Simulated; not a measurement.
Harmonic frequencies (cm⁻¹) at PBE0-D4/def2-TZVP from the program: 60, 100, 114, 152, 268, 301, 341, 364, 393, 429, 607, 670, 736, 773, 898, 913, 977, 984, 1034, 1336, 1360, 1465, 1476, 1578, 2256, 3070, 3161, 3173, 3617, 3717.

Each molecule was computed in one conformer, which needn't be the lowest.

Problem. Which molecule is it?
A. `F[CH2][GeH]1[CH2][O]1`
B. `C[SiH](Cl)[Al]([F])[Cl]`
C. `CB[NH][AlH2]`
D. `CSB1O[SiH]1N`

Solution. D.

Wall-clock times of runs on species here: PBE0-D4/def2-TZVP vibrational analysis (4 runs), 2.2 to 3.8 min each. They ran on 2 to 4 threads of Arm Neoverse V1 or Arm Neoverse V2 (where recorded). Some shared hosts; development build.
